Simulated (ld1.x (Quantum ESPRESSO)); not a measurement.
Scattering properties, TM potential for hafnium (Hf)

hafnium (Hf), norm-conserving Troullier–Martins (Kleinman–Bylander form), made with ld1.x (Quantum ESPRESSO) 7.5 (PBE, non-relativistic). Core [Kr] 4d10 4f14, reference 5s2 5p6 5d2 6s1.75 6p0 (charge +0.25). Waves: 5p (bound): rc 2.20 bohr; 5d (bound): rc 2.95 bohr; 5f channel at 0.2 Ry: rc 2.45 bohr; 5s (bound): rc 1.25 bohr. Local part: the s channel. Core correction: Bessel-smoothed model core inside 0.80 bohr.

Occupied shells without a wave of their own: 6s. They enter only through the test configuration that unscreens the potential, and ld1.x also counts them in the model core charge.

The phase is arctan(r·u′/u) with u = r·R(r), unwrapped; energies in Ry, scanned from -6 to 5 Ry. A pole is an energy at which the radial function vanishes at the test radius. The pseudo phase is shifted by a multiple of π to meet the all-electron one at the reference energy, and phase errors are pseudo minus all-electron; the curves can meet again beyond the range given. Levels narrower than the energy grid can be missing from the lists of poles. n/a: not evaluated, since a narrow level or a reset projector energy made the automatic matching unsafe.

```tsv
channel	radius (bohr)	reference energy (Ry)	poles, all-electron	poles, pseudo	unbroken range about the reference energy with phases within 0.05 rad	phase error 1 Ry above the reference energy (rad)
s	3.21	-4.20	-4.19, 1.23	-4.19, 1.18	below 3.2	-0.000
p	3.21	-2.59	-2.56, 2.13	-2.56, 2.16	below 4.3	-0.000
d	3.21	-0.38	-0.05, 4.04	-0.05, 4.20	below 1.4	+0.004
f	3.21	0.20	2.52	2.39	n/a	n/a
```

Note: ghost state, extra bound levels that the all-electron valence spectrum of the same l lacks: p at -89.1 eV. A true bound ghost makes a file unfit for plane-wave use. ld1.x takes every shell without a wave as core, so the model core holds the 6s electrons as well and exchange and correlation see them twice. This cancels in the reference configuration, but the file is broken for other ones, and its errors say nothing about a proper core correction.

Phases in the p channel:

| E (Ry) | all-electron | pseudo |
| --- | --- | --- |
| -6.00 | 1.436 | 1.436 |
| -5.48 | 1.428 | 1.428 |
| -4.96 | 1.420 | 1.419 |
| -4.44 | 1.409 | 1.409 |
| -3.92 | 1.395 | 1.395 |
| -3.40 | 1.374 | 1.373 |
| -2.88 | 1.319 | 1.319 |
| -2.36 | -1.740 | -1.740 |
| -1.84 | -1.809 | -1.810 |
| -1.32 | -1.873 | -1.873 |
| -0.80 | -1.984 | -1.984 |
| -0.28 | -2.279 | -2.278 |
| 0.24 | -3.432 | -3.423 |
| 0.76 | -4.336 | -4.331 |
| 1.28 | -4.568 | -4.565 |
| 1.80 | -4.670 | -4.666 |
| 2.32 | -4.734 | -4.729 |
| 2.84 | -4.788 | -4.781 |
| 3.36 | -4.847 | -4.835 |
| 3.88 | -4.933 | -4.909 |
| 4.40 | -5.117 | -5.046 |
| 4.92 | -5.882 | -5.476 |

The calculation behind this took 2.5 s of wall time on one thread (processor not recorded).
